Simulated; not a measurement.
`C=C(F)C(F)=C(F)F` + H₂ → `C=C(F)C=C(F)F` + H–F at 600 K and 1 bar (hydrogenolysis of a C–F bond).

Computed with an electronic-structure code on PBE0-D4/def2-TZVP structures; ΔE is electronic, products minus reactants. CCSD(T)/CBS is the MP2 limit (def2-TZVPP, def2-QZVPP) plus CCSD(T) − MP2 in def2-TZVPP, frozen cores. This one scheme is used for every species. Each species was taken in one conformer, which may not be the lowest.

```
           species  CCSD(T)/CBS energy (Eh)  H − E (kJ/mol)  S (J/(mol·K))
`C=C(F)C(F)=C(F)F`               -552.49428           209.3          456.5
                H₂                 -1.17544            43.9          150.8
   `C=C(F)C=C(F)F`               -453.32750           224.6          430.8
               H–F               -100.39570            42.3          194.0
```

H − E and S are ideal-gas, rigid-rotor, harmonic terms from PBE0-D4/def2-TZVP, for one conformer and one mirror image of each species. For small species the MP2-based limit differs from directly extrapolated CCSD(T) by up to some mEh (0.8 for H₂); such offsets cancel only in part. 1 Eh = 2625.50 kJ/mol, R = 8.31446 J/(mol·K).

Task: By hand: ΔE, ΔH, ΔS and ΔG.

Result: ΔE = (-453.32750) + (-100.39570) − (-552.49428) − (-1.17544) = -0.05348 Eh = -140.4 kJ/mol. Δ(H − E) = 224.6 + 42.3 − 209.3 − 43.9 = 13.7, so ΔH = -126.7 kJ/mol. ΔS = 430.8 + 194.0 − 456.5 − 150.8 = 17.5 J/(mol·K). ΔG = -126.7 − 600 × (17.5)/1000 = -137.2 kJ/mol.

Task: By hand: the equilibrium constant, and the temperature at which ΔG would vanish if ΔH and ΔS stayed fixed.

Result: log₁₀ K = −ΔG/(RT ln 10) = 11.9. ΔH and −TΔS have one sign here, so there is no such temperature.

ΔH outweighs TΔS. A doubt of 5 kJ/mol in ΔE shifts log₁₀ K by 0.4 here. Other conformers and mirror images would add mixing entropy, several J/(mol·K) or more a flexible species. These are equilibria of isolated gas molecules and say nothing of rates. Largest T1 diagnostic: 0.013 (customary marks: 0.02 for closed shells, 0.045 for open ones).

Wall-clock times of runs on species here (2 to 10 atoms): CCSD(T)/def2-QZVPP single point (2 runs), 0.15 to 0.75 s each on 2 threads; PBE0-D4/def2-TZVPP single point (4 runs), 0.05 to 3.2 s each on 2 to 8 threads; PBE0-D4/def2-TZVP relaxation (4 runs), 0.15 to 28 s each on 2 to 8 threads; MP2/def2-QZVPP single point (2 runs), 21 to 29 s each on 4 to 8 threads; PBE0-D4/def2-TZVP vibrational analysis (4 runs), 0.15 s to 3 min each on 2 to 8 threads; CCSD(T)/def2-TZVPP single point (4 runs), 0.1 s to 5.9 min each on 2 to 8 threads. The processor was Arm Neoverse V1 (where recorded). Some hosts were shared, so the times are rough. The program was a development build.
